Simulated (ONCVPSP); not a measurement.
**Before and after: ONCV potential for At**

At (Z = 85), optimised norm-conserving Vanderbilt (ONCV), made with ONCVPSP 4.0.1 (Wu-Cohen, fully relativistic). Core [Xe] 4f14, reference 5d10 6s2 6p5. Waves: 6s: rc 1.65 bohr, ncon 5, nbas 10, qcut 3.2 1/bohr, 2 projectors, debl 2.2 Ha; 6p: rc 2.40 bohr, ncon 4, nbas 9, qcut 3.7 1/bohr, 2 projectors, debl 3.9 Ha; 5d: rc 1.65 bohr, ncon 4, nbas 8, qcut 10 1/bohr, 2 projectors, debl 1.8 Ha. Local part: polynomial inside 1.25 bohr (lpopt 5, dvloc0 2 Ha). Core correction: none.

Open shells are filled in proportion to 2j + 1.

All-electron outer shells of the reference configuration (Wu-Cohen, scalar-relativistic, ld1.x):

| shell | level (eV) | outermost node (bohr) | outermost maximum (bohr) |
| --- | --- | --- | --- |
| 5s | -186.52 | 0.43 | 0.74 |
| 5p | -116.78 | 0.46 | 0.81 |
| 5d | -39.57 | 0.49 | 0.97 |
| 6s | -19.43 | 0.93 | 1.70 |
| 6p | -6.69 | 1.07 | 2.16 |

Change: d: qcut 7.8.

Cutoffs: the cutoffs (Ha) at which the residual kinetic energy of the hardest occupied pseudo-wave falls to 1 and 0.1 mHa per electron; they do not see the model core or the augmentation charge, which bear on the density cutoff. Errors are all-electron minus pseudo energies relative to the spin-unpolarised reference configuration.

Q: How do hardness, ghosts and transferability respond?

A: The potential gets softer (32 Ha and 94 Ha → 27 Ha and 94 Ha); both files keep a bound ghost (s); the errors of the 4 common tests hardly move. The waves are optimised to have the least kinetic energy above qcut, so the cutoff follows it (qcut²/2 in Ha).

| quantity | base | changed |
| --- | --- | --- |
| cutoff, loose | 32 Ha | 27 Ha |
| cutoff, tight | 94 Ha | 94 Ha |
| loose cutoff by channel | s 27 Ha, p 6.0 Ha, d 32 Ha | s 27 Ha, p 6.0 Ha, d 27 Ha |
| bound ghosts | s | s |
| GHOST(+) flags under 300 eV | p3/2 at 40.9 eV, p1/2 at 66.6 eV | p3/2 at 40.9 eV, p1/2 at 66.6 eV |
| error for 5d10 6s2 6p4, meV [ΔE 10.74 eV] | +0.6 | +0.6 |
| error for 5d10 6s2 6p3, meV [ΔE 29.74 eV] | +1.0 | +1.1 |
| error for 5d10 6s2 6p2, meV [ΔE 57.73 eV] | -4.2 | -4.0 |
| error for 5d10 6s2 6p1, meV [ΔE 95.26 eV] | -26 | -26 |
| s: phases at 1.67 bohr within 0.05 rad from the reference energy up to (Ha; the scan ends near 5) | to the end of the scan | to the end of the scan |
| p3/2: phases at 2.43 bohr within 0.05 rad from the reference energy up to (Ha; the scan ends near 5) | 1.4 | 1.4 |
| p1/2: phases at 2.43 bohr within 0.05 rad from the reference energy up to (Ha; the scan ends near 5) | 1.8 | 1.8 |
| d5/2: phases at 1.67 bohr within 0.05 rad from the reference energy up to (Ha; the scan ends near 5) | to the end of the scan | to the end of the scan |
| d3/2: phases at 1.67 bohr within 0.05 rad from the reference energy up to (Ha; the scan ends near 5) | to the end of the scan | to the end of the scan |

 A true bound ghost makes a file unfit for plane-wave use even where its test errors are small: the radial tests pick states by their node count and pass the ghost by.

Time and hardware: of two timed runs behind this, the shorter needed 8.9 s of wall time and the longer 9.4 s, on one thread (processor not recorded).
